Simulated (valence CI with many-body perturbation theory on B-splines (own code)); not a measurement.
**Cm81+: calculated level list**

Level of theory: relativistic CI+MBPT: five valence electrons over a frozen Dirac-Fock core [Ne], a basis of 11 s, 11 p, 10 d, 8 f, 5 g, 2 h functions for each j, with the one-electron correlation potential Σ1, the two-electron term Σ2, the three-electron term Σ3, Breit, model QED; selected CI, second order for the rest, scaled by the run's own slope (own B-spline code, finite nucleus).

The last digits are not significant, and no measured levels were compared; by estimate large intervals hold to a few tenths of a per cent, small ones and those within an open d or f shell to about a per cent. Among the levels kept, up to 3400 cm⁻¹ of a level comes from second order outside the variational space, and about a tenth of that is noise between levels of different J, which matters for small intervals.

Levels 1 to 45 of 175, with energies above the lowest level, (3s^2 3p1/2^2 3p3/2) J=3/2. "Leading %" is the weight of the configuration and term that name the level; weights of strongly mixed levels are sums over their largest components and can fall short. In the jj column 3d3/2^4 stands for four electrons in 3d with j = 3/2. Lifetimes count E1, E2, E3, M1 and M2 decay at the calculated energies, and are blank where another channel may lead or the interval is too uncertain; long ones can be off by a factor of two.

```
No.  Configuration  Term    J  E (eV)  Leading %     Second component  Lifetime                      Leading jj
  1        3s2.3p3   2P°  3/2     0.0         49     28 % 3s2.3p3 2D°                3s^2 3p1/2^2 3p3/2 (100 %)
  2     3s2.3p2.3d    2D  3/2   322.3         43   32 % 3s2.3p2.3d 4F   41.1 ps      3s^2 3p1/2^2 3d3/2 (100 %)
  3     3s2.3p2.3d    2D  5/2   611.9         36   18 % 3s2.3p2.3d 4D    899 fs      3s^2 3p1/2^2 3d5/2 (100 %)
  4        3s2.3p3   4S°  3/2  1269.7         55     44 % 3s2.3p3 2D°   54.4 ps      3s^2 3p1/2 3p3/2^2 (100 %)
  5        3s2.3p3   2D°  5/2  1284.6        100                        83.5 ps      3s^2 3p1/2 3p3/2^2 (100 %)
  6        3s2.3p3   2P°  1/2  1306.7         99                        90.7 ps       3s^2 3p1/2 3p3/2^2 (99 %)
  7         3s.3p4    4P  5/2  1540.8         64       29 % 3s.3p4 2D    303 fs       3s 3p1/2^2 3p3/2^2 (93 %)
  8         3s.3p4    2P  3/2  1572.3         24   19 % 3s2.3p2.3d 4F    238 fs   3s^2 3p1/2 3p3/2 3d3/2 (54 %)
  9         3s.3p4    2S  1/2  1582.1         46       17 % 3s.3p4 4P    202 fs       3s 3p1/2^2 3p3/2^2 (70 %)
 10     3s2.3p2.3d    4F  5/2  1586.3         47   42 % 3s2.3p2.3d 2F   40.7 ps   3s^2 3p1/2 3p3/2 3d3/2 (98 %)
 11     3s2.3p2.3d    4D  1/2  1592.7         70   13 % 3s2.3p2.3d 2P   5.01 ps   3s^2 3p1/2 3p3/2 3d3/2 (90 %)
 12     3s2.3p2.3d    4D  3/2  1595.1         25   23 % 3s2.3p2.3d 4F    277 fs   3s^2 3p1/2 3p3/2 3d3/2 (80 %)
 13     3s2.3p2.3d    2G  7/2  1602.3         57   25 % 3s2.3p2.3d 2F    176 ps  3s^2 3p1/2 3p3/2 3d3/2 (100 %)
 14     3s2.3p2.3d    2D  5/2  1647.8         37   25 % 3s2.3p2.3d 2F   31.3 fs   3s^2 3p1/2 3p3/2 3d3/2 (95 %)
 15     3s2.3p2.3d    2P  1/2  1667.4         33   26 % 3s2.3p2.3d 4P   21.1 fs   3s^2 3p1/2 3p3/2 3d3/2 (80 %)
 16     3s2.3p2.3d    2D  3/2  1673.0         23       19 % 3s.3p4 2P   14.0 fs   3s^2 3p1/2 3p3/2 3d3/2 (65 %)
 17     3s2.3p2.3d    4D  7/2  1856.6         48   36 % 3s2.3p2.3d 4F   68.8 ps  3s^2 3p1/2 3p3/2 3d5/2 (100 %)
 18      3s.3p3.3d   4D°  5/2  1858.4         28   16 % 3s.3p3.3d 6D°   6.35 ps   3s 3p1/2^2 3p3/2 3d3/2 (97 %)
 19      3s.3p3.3d   4D°  3/2  1860.8         29   18 % 3s.3p3.3d 6D°   1.41 ps   3s 3p1/2^2 3p3/2 3d3/2 (97 %)
 20      3s.3p3.3d   4P°  1/2  1865.2         47   24 % 3s.3p3.3d 6D°   6.03 ps   3s 3p1/2^2 3p3/2 3d3/2 (99 %)
 21     3s2.3p2.3d    2G  9/2  1873.3         65   35 % 3s2.3p2.3d 4F   1.32 ns  3s^2 3p1/2 3p3/2 3d5/2 (100 %)
 22      3s.3p3.3d   2F°  7/2  1874.4         27   22 % 3s.3p3.3d 4F°   6.32 ps   3s 3p1/2^2 3p3/2 3d3/2 (98 %)
 23     3s2.3p2.3d    2P  3/2  1876.1         47   22 % 3s2.3p2.3d 4P   1.05 ps   3s^2 3p1/2 3p3/2 3d5/2 (99 %)
 24     3s2.3p2.3d    2F  5/2  1880.8         40   23 % 3s2.3p2.3d 2D   1.26 ps   3s^2 3p1/2 3p3/2 3d5/2 (99 %)
 25      3s.3p3.3d   2D°  3/2  1896.1         20   11 % 3s.3p3.3d 4D°    215 fs   3s 3p1/2^2 3p3/2 3d3/2 (80 %)
 26     3s2.3p.3d2   4G°  5/2  1902.2         27   13 % 3s.3p3.3d 2F°    250 fs       3s^2 3p1/2 3d3/2^2 (54 %)
 27     3s2.3p2.3d    4P  5/2  1902.8         40   40 % 3s2.3p2.3d 2D    414 fs   3s^2 3p1/2 3p3/2 3d5/2 (98 %)
 28     3s2.3p2.3d    2F  7/2  1908.1         68   17 % 3s2.3p2.3d 4F    514 fs   3s^2 3p1/2 3p3/2 3d5/2 (99 %)
 29      3s.3p3.3d   4D°  1/2  1915.1         38   25 % 3s.3p3.3d 2P°   90.5 fs   3s 3p1/2^2 3p3/2 3d3/2 (81 %)
 30     3s2.3p2.3d    2D  3/2  1920.6         59   24 % 3s2.3p2.3d 2P    716 fs   3s^2 3p1/2 3p3/2 3d5/2 (99 %)
 31     3s2.3p2.3d    2P  1/2  1924.4         54   38 % 3s2.3p2.3d 2S    544 fs   3s^2 3p1/2 3p3/2 3d5/2 (98 %)
 32     3s2.3p.3d2   4G°  5/2  1938.6         23   16 % 3s.3p3.3d 2F°   29.4 fs   3s 3p1/2^2 3p3/2 3d3/2 (55 %)
 33     3s2.3p.3d2   2P°  1/2  1995.1         40  30 % 3s2.3p.3d2 4D°   22.1 fs       3s^2 3p1/2 3d3/2^2 (80 %)
 34     3s2.3p.3d2   2D°  3/2  2002.6         34  25 % 3s2.3p.3d2 4F°   14.1 fs       3s^2 3p1/2 3d3/2^2 (79 %)
 35      3s.3p3.3d   4F°  9/2  2126.9         51   25 % 3s.3p3.3d 6D°   12.0 ps   3s 3p1/2^2 3p3/2 3d5/2 (99 %)
 36      3s.3p3.3d   4D°  5/2  2152.1         28   20 % 3s.3p3.3d 4P°    327 fs   3s 3p1/2^2 3p3/2 3d5/2 (97 %)
 37      3s.3p3.3d   4D°  7/2  2161.4         33   19 % 3s.3p3.3d 2F°    595 fs   3s 3p1/2^2 3p3/2 3d5/2 (95 %)
 38      3s.3p3.3d   2D°  3/2  2167.5         35   16 % 3s.3p3.3d 4D°    373 fs   3s 3p1/2^2 3p3/2 3d5/2 (94 %)
 39      3s.3p3.3d   2F°  7/2  2180.6         25   16 % 3s.3p3.3d 4D°    105 fs   3s 3p1/2^2 3p3/2 3d5/2 (80 %)
 40     3s.3p2.3d2    4F  3/2  2191.6         44   23 % 3s.3p2.3d2 6G   6.36 ps       3s 3p1/2^2 3d3/2^2 (99 %)
 41     3s2.3p.3d2   4F°  5/2  2196.6         20  13 % 3s2.3p.3d2 4D°    332 fs   3s^2 3p1/2 3d3/2 3d5/2 (51 %)
 42      3s.3p3.3d   2P°  1/2  2198.7         44   28 % 3s.3p3.3d 4D°    703 fs   3s 3p1/2^2 3p3/2 3d5/2 (93 %)
 43     3s2.3p.3d2   4G°  7/2  2201.1         48  15 % 3s2.3p.3d2 2G°    500 fs   3s^2 3p1/2 3d3/2 3d5/2 (94 %)
 44      3s.3p3.3d   2P°  3/2  2203.3         26   11 % 3s.3p3.3d 4P°    145 fs   3s 3p1/2^2 3p3/2 3d5/2 (78 %)
 45     3s.3p2.3d2    4F  5/2  2206.2         22   10 % 3s.3p2.3d2 2F   5.55 ps       3s 3p1/2^2 3d3/2^2 (99 %)
```

The ionisation energy to 3s2.3p2 3P_0 of the next ion comes out as 11272 eV (NIST: 11270 ± 160 eV (theoretical)). All 175 levels together are meant to be complete up to 3657.7 eV.

Cost: the calculation behind this needed 2.4 min (wall time) on one thread of Arm Neoverse V1. The host was shared with other jobs.
